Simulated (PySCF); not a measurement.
A series of substituents X on one scaffold: cyclopropyl-X. All species are isolated molecules in the gas phase. One relaxed conformer stands for each flexible species; it need not be the lowest. Strings in code marks are SMILES.

B3LYP has the VWN-RPA correlation part, as in Gaussian. Excitations are Tamm–Dancoff values on a coarser integration grid. The basis has no diffuse functions, so Rydberg states are missing or too high.

A: X = thioformyl
B: X = AlH2 (`[AlH2][CH]1CC1`)
C: X = methylthio
D: X = methoxy (`C1C(OC)C1` (C–O–C–C torsion 83°))

Task: Put the candidates in order of HOMO–LUMO gap, lowest first, for B3LYP-D3(BJ)/def2-TZVP (PySCF).

Result: A (3.94 eV), B (5.96 eV), C (6.69 eV), D (8.16 eV)
